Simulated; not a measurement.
An input meant for InCl2(OiPr) (C₃H₇Cl₂InO) (charge 0, singlet).

```yaml
crystal:
  periodic: [false, false, false]
  atoms:
    - {symbol: In, position_ang: [0.907806, 2.128239, -1.072436]}
    - {symbol: Cl, position_ang: [3.146901, 1.944834, -0.433763]}
    - {symbol: Cl, position_ang: [0.170600, 4.114229, -2.021848]}
    - {symbol: O, position_ang: [-0.365734, 0.624882, -0.874713]}
    - {symbol: C, position_ang: [-0.052493, -0.543433, -0.136730]}
    - {symbol: C, position_ang: [-1.234939, -1.482642, -0.291065]}
    - {symbol: C, position_ang: [0.240808, -0.214710, 1.318100]}
    - {symbol: H, position_ang: [0.842474, -1.037530, -0.567789]}
    - {symbol: H, position_ang: [-2.139761, -1.024917, 0.137658]}
    - {symbol: H, position_ang: [-1.048080, -2.440128, 0.218551]}
    - {symbol: H, position_ang: [-1.424772, -1.682110, -1.355190]}
    - {symbol: H, position_ang: [1.128307, 0.436026, 1.403354]}
    - {symbol: H, position_ang: [-0.620766, 0.300299, 1.772081]}
    - {symbol: H, position_ang: [0.449629, -1.123050, 1.903780]}
basis:
  gaussian: {orbitals: def2-SVPD, final_grid: {core_spheres: 1, valence_spheres: 1, degree: 5}}
magnetization: {spin_polarized: true, initial_magnetization: 0}
hamiltonian: {xc: {name: PBE}}
scf: {omitted_lower_state_checks: [starts]}
```

```sh
$ dft run in.yaml --threads 2 --pin off --events-out ev --progress --plain --max-ram 32768MiB --backend cpu
```

Shortened log:

```
Functional definition: PBE
2045 factors; their error is unknown
mean field evaluation 1: about -35450.2913 eV, gradient 5.9e1 eV
mean field evaluation 2: about -35296.6321 eV, gradient 1.6e2 eV
mean field evaluation 4: about -35465.8995 eV, gradient 1.3e1 eV
mean field evaluation 8: about -35466.6555 eV, gradient 1.5e-1 eV
mean field evaluation 16: about -35421.6268 eV, gradient 4.9e-2 eV
mean field -35421.62684664 eV, -1301.7207769732 hartree, gradient 7.7e-5 eV, S^2 0.000000; 0 other end points of the search recorded, 0 dependent functions left out
reference -35421.62710090 eV, -1301.7207863169 hartree; 44, 44 occupied and 181, 181 virtual orbitals, 2045 factors
Total energy: -35421.62710090 eV, -1301.7207863169 hartree
Checks for a lower state left out: starts
```

Question: What is wrong with this run?

Answer: The integration grid is far too coarse. The calculation finished and met its thresholds. The result belongs to that input, not to the species as meant.

The run behind this (14 atoms in its input) took 7 s of wall time on 2 threads of AMD EPYC 7R13. The host was shared, and the program was a development build.
